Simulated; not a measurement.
Reactions of CH₅AlO₂Si, SMILES `C[SiH]1[O][Al]1[OH]`.

Gas-phase electronic energies from the program, PBE0-D4/def2-TZVP geometries. CBS: MP2 limit from def2 TZ/QZ plus the TZ coupled-cluster correction, frozen cores. DFT in def2-TZVPP. B3LYP here is the variant with VWN-RPA as its local correlation; programs differ in this. Elements past krypton have def2 core potentials. For Br, Mg, Te outer-core shells are correlated without core-valence functions, which leaves a few kJ/mol of doubt a bond. Scalar relativity is left out up to krypton. Each species was taken in one conformer, which may not be the lowest.

```csv
reaction,B3LYP-D4 (kJ/mol),r2SCAN-D4 (kJ/mol)
`C[SiH]1[O][Al]1[OH]` + `CC[TeH]` → `C[SiH]1[O][Al]1[TeH]` + `CCO`,58,53
`C[SiH]1[O][Al]1[OH]` + `[SiH3][SiH2][TeH]` → `C[Te][SiH2][SiH3]` + `[OH][Al]1[O][SiH2]1`,41,47
`C[SiH]1[O][Al]1[OH]` + `[CH3][Mg][Br]` → `[OH][Al]1[O][SiH2]1` + `C[CH2][Mg][Br]`,73,78
`C[SiH]1[O][Al]1[OH]` + `CCB(O)OC` → `COB(O)C(C)C` + `[OH][Al]1[O][SiH2]1`,56,60
```

**Question.** Give the CCSD(T)/CBS values in the same order. (Best estimate.)

**Answer.** The calculation gave: 61, 39, 73, 55 kJ/mol.

Largest T1 diagnostic: 0.015, for `[OH][Al]1[O][SiH2]1`.

Wall-clock times of runs on species here: PBE0-D4/def2-TZVP vibrational analysis (6 runs), 46 s to 3.1 min each. They ran on 2 to 4 threads of various Arm Neoverse and Intel Xeon processors (where recorded). Some shared hosts; development build.
